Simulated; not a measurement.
Spin polarisation of the 5f12 shell in Md3+. Start: [Rn] 5f(up 6, down 6); electrons of 5f are moved from spin down to spin up, other shells keep equal spins. Calculated with a radial shooting solver on a logarithmic mesh with Libxc functionals: scalar-relativistic Kohn-Sham, PBE, spin-polarised, spherical densities, finite nucleus; Fermi nuclear charge, rms radius of each element as measured or else 0.836 A^(1/3) + 0.57 fm.

[
 {"moment (Bohr magnetons)": "0", "E - E(0) (eV)": "0.000", "e(5f up) (eV)": "-35.800", "e(5f down) (eV)": "-35.800", "6p down minus up (eV)": "0.000", "6s down minus up (eV)": "0.000"},
 {"moment (Bohr magnetons)": "0.5", "E - E(0) (eV)": "-0.038", "e(5f up) (eV)": "-35.951", "e(5f down) (eV)": "-35.646", "6p down minus up (eV)": "0.182", "6s down minus up (eV)": "0.265"},
 {"moment (Bohr magnetons)": "1", "E - E(0) (eV)": "-0.153", "e(5f up) (eV)": "-36.098", "e(5f down) (eV)": "-35.487", "6p down minus up (eV)": "0.364", "6s down minus up (eV)": "0.530"},
 {"moment (Bohr magnetons)": "1.5", "E - E(0) (eV)": "-0.343", "e(5f up) (eV)": "-36.240", "e(5f down) (eV)": "-35.325", "6p down minus up (eV)": "0.546", "6s down minus up (eV)": "0.795"},
 {"moment (Bohr magnetons)": "2", "E - E(0) (eV)": "-0.610", "e(5f up) (eV)": "-36.379", "e(5f down) (eV)": "-35.158", "6p down minus up (eV)": "0.728", "6s down minus up (eV)": "1.060"}
]

At moment 2 the spin-polarisation energy is -0.610 eV and the 5f exchange splitting 1.221 eV, that is 0.611 eV per Bohr magneton; E = -I m^2/4 would give I = 0.610 eV.

Timing: 5 timed runs behind this took 0.26 to 0.28 s of wall time each (median 0.27 s), on one thread (processor not recorded).
